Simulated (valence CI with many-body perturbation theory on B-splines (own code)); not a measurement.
## Level structure of Ra LXXIV

Calculated by valence CI with perturbative core correlation (CI+MBPT): five valence electrons over a frozen Dirac-Fock core [Ne], a basis of 9 s, 9 p, 8 d, 6 f, 3 g, 1 h functions for each j, with the one-electron correlation potential Σ1, the two-electron term Σ2, the three-electron term Σ3, Breit, model QED; selected CI, second order for the rest (own B-spline code, finite nucleus).

No measured spectrum was set against this ion. As an estimate, large intervals hold to a few tenths of a per cent, small ones and those within an open d or f shell to about a per cent. Among the levels kept, up to 620 cm⁻¹ of a level comes from second order outside the variational space, and about a tenth of that is noise between levels of different J, which matters for small intervals.

Levels 46 to 53 of 53, with energies above the lowest level, (3s^2 3p1/2^2 3p3/2) J=3/2. "Leading %" is the weight of the configuration and term that name the level; weights of strongly mixed levels are sums over their largest components and can fall short. In the jj column 3d3/2^4 stands for four electrons in 3d with j = 3/2. Lifetimes count E1, E2, E3, M1 and M2 decay at the calculated energies, and are blank where another channel may lead or the interval is too uncertain; long ones can be off by a factor of two.

```
No.  Configuration  Term    J  E (× 10³ cm⁻¹)  Leading %      g  Lifetime     Second component                     Leading jj
 46     3s2 3p 3d2   4P°  1/2           12901         47  1.753   1.04 ps  27 % 3s2 3p 3d2 4D°  3s^2 3p1/2 3d3/2 3d5/2 (96 %)
 47     3s2 3p 3d2   2H°  9/2           12905         54  1.000   1.38 ps  31 % 3s2 3p 3d2 2G°  3s^2 3p1/2 3d3/2 3d5/2 (99 %)
 48     3s 3p2 3d2    4F  3/2           13101         43  0.484   8.01 ps   24 % 3s 3p2 3d2 6G      3s 3p1/2^2 3d3/2^2 (99 %)
 49     3s 3p2 3d2    4F  5/2           13205         23  1.036   7.57 ps   10 % 3s 3p2 3d2 2F      3s 3p1/2^2 3d3/2^2 (99 %)
 50     3s2 3p 3d2   4D°  5/2           13271         22  1.140   43.0 fs  15 % 3s2 3p 3d2 4F°  3s^2 3p1/2 3d3/2 3d5/2 (76 %)
 51     3s2 3p 3d2   2F°  7/2           13299         42  1.107   51.8 fs  24 % 3s2 3p 3d2 2G°  3s^2 3p1/2 3d3/2 3d5/2 (85 %)
 52     3s2 3p 3d2   2P°  3/2           13365         22  1.308   43.3 fs  18 % 3s2 3p 3d2 4D°  3s^2 3p1/2 3d3/2 3d5/2 (78 %)
 53        3s2 3p3   2P°  3/2           13372         49  1.305   1.72 ps     27 % 3s2 3p3 2D°            3s^2 3p3/2^3 (96 %)
```

Where two levels of one J and parity lie close, their mixing, g and order are uncertain.

Run time: the calculation behind this took 5.6 min (wall time) on one thread of AMD EPYC 7R43 (Zen 3). The host was shared with other jobs, which can slow a run.
